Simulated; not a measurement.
Reactions of FGeH₅Si (`F[SiH2][GeH3]`).

Gas-phase electronic energies from the program, PBE0-D4/def2-TZVP geometries. CCSD(T)/CBS adds triple-zeta CCSD(T) − MP2 to the extrapolated MP2 energy (def2 sets, frozen cores). This one scheme is used for every species. DFT in def2-TZVPP. For Ge outer-core shells are correlated without core-valence functions, which leaves a few kJ/mol of doubt a bond. Scalar relativity is left out up to krypton. One conformer a species, not always the lowest.

```
                                                                                   reaction  CCSD(T)/CBS(def2) (kcal/mol)
                          `F[SiH2][GeH3]` + `O[SiH](O)O` → `O[SiH](O)[O][GeH3]` + `F[SiH3]`                          -6.4
`F[SiH2][GeH3]` + `[SiH3][SiH2][SiH2][GeH3]` → `[SiH3][SiH2][SiH2][GeH2][SiH2][GeH3]` + H–F                          19.5
                                    `F[SiH2][GeH3]` + `C[SiH2]O` → `C[SiH2]O[SiH2]F` + GeH₄                         -30.3
                                  `F[SiH2][GeH3]` + `CO[SiH2]N` → `CO[SiH2]N[SiH2]F` + GeH₄                             ?
                                         `F[SiH2][GeH3]` + CH₃OH → `C[O][GeH3]` + `F[SiH3]`                          -2.8
      `F[SiH2][GeH3]` + `C=CN([SiH3])[SiH2]Cl` → `C=C[N]([GeH3])[SiH2]Cl` + `F[SiH2][SiH3]`                             ?
```

Problem. Fill in the missing values. (Estimate.)

Solution. The calculation gave: `F[SiH2][GeH3]` + `CO[SiH2]N` → `CO[SiH2]N[SiH2]F` + GeH₄: -16.8 kcal/mol; `F[SiH2][GeH3]` + `C=CN([SiH3])[SiH2]Cl` → `C=C[N]([GeH3])[SiH2]Cl` + `F[SiH2][SiH3]`: +9.9 kcal/mol.

Largest T1 diagnostic: 0.013, for `[SiH3][SiH2][SiH2][GeH2][SiH2][GeH3]`.

Wall-clock times of runs on species here (2 to 20 atoms): PBE0-D4/def2-TZVPP single point (17 runs), 0.15 to 9 s each on 2 to 8 threads, plus one NVIDIA H100 GPU for 4 of the runs; PBE0-D4/def2-TZVP vibrational analysis (11 runs), 1.2 s to 4.7 min each on 2 to 8 threads. They ran on various AMD EPYC and Arm Neoverse processors (where recorded). Some hosts and some GPUs were shared, and the program was a development build.
